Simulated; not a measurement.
Consider the formal exchange of groups at the Si–Sn bond: `[CH3][SnH]([F])[SiH2]F` + `FCBr` → `FC[SiH2]F` + `[CH3][SnH]([F])[Br]`.

Isolated molecules relaxed with PBE0-D4/def2-TZVP; ΔE leaves out vibrations. CCSD(T)/CBS is the MP2 limit (def2-TZVPP, def2-QZVPP) plus CCSD(T) − MP2 in def2-TZVPP, frozen cores. Elements past krypton have def2 core potentials. For Br, Sn outer-core shells are correlated without core-valence functions, which leaves a few kJ/mol of doubt a bond. Scalar relativity is left out up to krypton. One conformer a species, not always the lowest.

```csv
species,CCSD(T)/CBS(def2) energy (Eh)
`[CH3][SnH]([F])[SiH2]F`,-744.44739
`FCBr`,-2712.35054
`FC[SiH2]F`,-529.16787
`[CH3][SnH]([F])[Br]`,-2927.68269
```

Question: Work out ΔE.

Answer: ΔE = (-529.16787) + (-2927.68269) − (-744.44739) − (-2712.35054) = -0.05263 Eh = -33.0 kcal/mol.

Largest T1 diagnostic among the species: 0.013.

In def2-TZVPP, CCSD(T) changes the Hartree–Fock value by +5.5 kcal/mol (the triples alone add +0.7 kcal/mol) and MP2 changes it by +4.3 kcal/mol. From PBE to PBE0 (25 % exact exchange), in def2-TZVPP and without D4, ΔE moves by −2.3 kcal/mol.

Wall-clock times of runs on species here (5 to 11 atoms): PBE0-D4/def2-TZVPP single point (4 runs), 0.85 to 6 s each; PBE0-D4/def2-TZVP vibrational analysis (3 runs), 14 s to 2.2 min each. They ran on 2 to 4 threads of AMD EPYC 7R13 or Arm Neoverse V1 (where recorded). Some hosts were shared, so the times are rough. The program was a development build.
